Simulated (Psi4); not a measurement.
BrCs (SMILES [Br][Cs]), singlet, geometry from GFN2-xTB (such geometries of metal compounds can be far from the true shape) (core potentials on Cs).

The Psi4 input:
```
memory 2 GB

molecule {
0 1
  Cs   -0.00000000   -0.00000000   -1.19327963
  Br    0.00000000    0.00000000    1.87515370
}

set basis def2-svp

energy('scf')
print_variables()
```

Q: Predict the number of basis functions from HF/def2-SVP in Psi4.

A: 56

Q: What is the computed dipole moment (HF/def2-SVP)?

A: 11.27 D
